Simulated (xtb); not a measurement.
xtb was given this input:
```
$ xtb mol.xyz --gfn 2 --uhf 1 --opt vtight --json

# file mol.xyz
5

Si     1.36271082    -0.89827384     0.04287145
Si    -0.59751464     0.11367864    -0.04259663
H      2.36729457     0.27571598     0.01760247
H     -1.41755725     1.40842842    -0.04879169
H     -1.73145121    -0.87077152    -0.00108625
```

**Question.** Estimate the dipole moment that GFN2-xTB (xtb) returns for this input.

**Answer.** 0.48 D

**Question.** Give the total energy at the end of the optimisation at the level GFN2-xTB.

**Answer.** -4.8863 Eh
